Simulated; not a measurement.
`[SiH3][C@@H]1N[Si@H]1Cl`. Total charge 0; spin multiplicity 1.

```xyz
11

Si    0.5890    1.4518    0.7799
C     0.4788   -0.2130   -0.0450
N    -0.3226   -0.2204   -1.3519
Si   -1.0169   -1.2445   -0.1921
Cl   -0.7848   -3.2694   -0.2998
H     1.3948    2.4057   -0.0311
H    -0.7779    2.0109    0.9488
H     1.2251    1.3052    2.1181
H     1.3953   -0.8084   -0.0558
H     0.1826   -0.4760   -2.1870
H    -2.3634   -0.9419    0.3159
```

**Question.** What are the harmonic wavenumbers in cm⁻¹ at PBE0-D4/def2-TZVP (finite differences of forces, unscaled)? (Best estimate.)

**Answer.** The program gave: 105, 120, 147, 207, 267, 472, 513, 574, 634, 655, 711, 749, 805, 850, 924, 932, 939, 958, 1050, 1089, 1277, 2211, 2216, 2227, 2296, 3085, 3619.

**Question.** Is this a minimum?

**Answer.** Yes, all 27 modes are real.

**Question.** Give the ideal-gas thermochemistry at 298.15 K and 1 bar (rigid rotor, harmonic oscillator; point group C1, symmetry number 1).

**Answer.** Zero-point energy 177.2 kJ/mol; H(298) − E = 199.2 kJ/mol; entropy 357.6 J/(mol·K), of which translation 168.9, rotation 117.3, vibration 71.3; G(298) − E = 92.6 kJ/mol.

**Question.** And at 400, 500, 600, 800 and 1000 K?

**Answer.** 
| T (K) | H − E (kJ/mol) | S (J/mol/K) | G − E (kJ/mol) |
| --- | --- | --- | --- |
| 400 | 212.6 | 395.8 | 54.2 |
| 500 | 227.8 | 429.8 | 12.9 |
| 600 | 244.7 | 460.6 | -31.6 |
| 800 | 282.1 | 514.2 | -129.3 |
| 1000 | 322.9 | 559.7 | -236.8 |

Wall-clock times of runs on this molecule (11 atoms): PBE0-D4/def2-TZVP relaxation, 30 s; PBE0-D4/def2-TZVP vibrational analysis, 2.9 min. They ran on 4 threads of Arm Neoverse V1 (where recorded). Some hosts were shared with other jobs. The program was a development build.
